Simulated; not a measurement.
Here is a job for the program.
Input:
```yaml
crystal:
  periodic: [false, false, false]
  atoms:
    - {symbol: C, position_ang: [0.00596101, 1.31810472, -0.60732876]}
    - {symbol: S, position_ang: [-0.17114785, 0.11511586, 0.58372680]}
    - {symbol: C, position_ang: [0.22202030, -1.37363243, -0.38519703]}
    - {symbol: H, position_ang: [0.71061926, 1.15790413, -1.39965789]}
    - {symbol: H, position_ang: [-0.22649668, 2.31627681, -0.29702164]}
    - {symbol: H, position_ang: [0.13226791, -2.22530445, 0.28055238]}
    - {symbol: H, position_ang: [-0.48349098, -1.45937936, -1.20603518]}
    - {symbol: H, position_ang: [1.23757816, -1.29818465, -0.76231178]}
basis:
  gaussian:
    orbitals: 6-31G*
magnetization: {spin_polarized: true, initial_magnetization: 1}
correlation: {method: ccsd_t}
```

Problem. Give the coupled-cluster correlation energy (without the perturbative part) at the level CCSD(T)/6-31G*.

Solution. -0.4063 Eh

Problem. Give the T1 diagnostic at the level CCSD(T)/6-31G*.

Solution. 0.017

Problem. What is the computed SCF-reference <S^2> (CCSD(T)/6-31G*)?

Solution. 0.765

Problem. What MP2 correlation energy does CCSD(T)/6-31G* give?

Solution. -0.3626 Eh

Problem. What number of basis functions does CCSD(T)/6-31G* give?

Solution. 59

Problem. What total energy does CCSD(T)/6-31G* give?

Solution. -476.5252 Eh
